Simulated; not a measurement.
The gradient vanishes at this geometry of Mo2O3 (point group C2v).

```xyz
5

O      1.2867     0.2049     0.0000
O      0.4375     1.3465     0.0000
O     -0.9205     0.9220     0.0000
Mo    -1.3438    -0.9307     0.0000
Mo     0.5401    -1.5427     0.0000
```
Charge 0, spin multiplicity 1.

Is this stationary point a minimum or a saddle point for PBE0-D3(BJ)/def2-TZVP with def2 ECPs, restricted? Give the evidence from the Hessian.

Saddle of order 2, 211i, 118i cm⁻¹. Modes (cm⁻¹): 211i, 118i, 304, 493, 515, 540, 641, 744, 980. The lowest imaginary mode moves mainly O2, O1, O3. Stepping along it and relaxing lowers the energy by 2.13 kcal/mol: the network is kept, and the end is three-dimensional, 5 bonds (2 Mo with 2 neighbours, 3 O with 2 neighbours) (that point against this one: another conformation, Mo–O–O–O torsions 44° against 0°), and the point group is then Cs (first-order saddle, 75i cm⁻¹). Further pushes lead 0.06 kcal/mol lower still, to a minimum (three-dimensional, 5 bonds (2 Mo with 2 neighbours, 3 O with 2 neighbours); C1). The finite-difference Hessian keeps the D3 coordination weights fixed. Another start of this set ends 155.3 kcal/mol lower than the final point (three-dimensional, 5 Mo–O bonds (2 O bridging a short Mo–Mo bond, 1 terminal O), no O–O bonds; C1). Spin–orbit coupling is left out, which matters for heavy atoms. The multiplicity was held at 1; other spin states were not compared, and one may lie lower.
